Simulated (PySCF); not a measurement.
PySCF was given this input:
```python
from pyscf import gto, scf, dft

mol = gto.M(
    atom='''
C     0.670230   -1.213013    0.016606
C    -0.698138   -1.210426    0.010904
C    -1.351389    0.020939   -0.005841
C    -0.549915    1.151183   -0.015403
N     0.765437    1.108040   -0.009458
C     1.402177   -0.055568    0.006446
H    -1.265642   -2.130391    0.019039
H    -2.429348    0.090836   -0.011106
H    -0.981882    2.143756   -0.028509
H     2.481024   -0.019167    0.010503
''',
    basis='3-21g',
    charge=0,
    spin=1,
    verbose=4,
)

mf = dft.UKS(mol)
mf.xc = 'b3lyp'
mf.kernel()
```

What Mulliken (on the basis functions themselves) charges in atom order does B3LYP/3-21G run with PySCF give?

C1 0.00, C2 -0.21, C3 -0.22, C4 0.08, N5 -0.52, C6 0.02, H7 0.22, H8 0.20, H9 0.22, H10 0.22

Estimate the <S^2> that B3LYP/3-21G returns for this input.

0.757

What dipole moment does B3LYP/3-21G give?

1.84 D

Estimate the number of basis functions that B3LYP/3-21G returns for this input.

62

Give the nuclear repulsion energy at the level B3LYP/3-21G.

198.6774 Eh

These values belong to the state on which the SCF converged, which isn't shown to be the lowest.
